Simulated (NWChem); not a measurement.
|  | SMILES | formula | geometry optimised at |
|---|---|---|---|
| A | [F][Be][S]C | CH3BeFS | PBE0/def2-SVP |
| B | [SH][Au]<-[PH3] | AuPH4S | PBE-D3(BJ)/def2-SVP |
| C | O[Si](O)(Cl)Br | SiH2O2BrCl | PBE-D3(BJ)/def2-SVP |
| D | [NH2][Sn]([Cl])([Cl])[Cl] | SnNH2Cl3 | PBE0/def2-SVP |

Task: Rank by dipole moment, lowest first, as NWChem gives it at TPSSh/def2-SVP; def2 core potentials past Kr. Flexible species stand in one conformer each, which need not be the lowest.

Result: A (1.87 D), C (2.24 D), D (2.88 D), B (6.36 D)
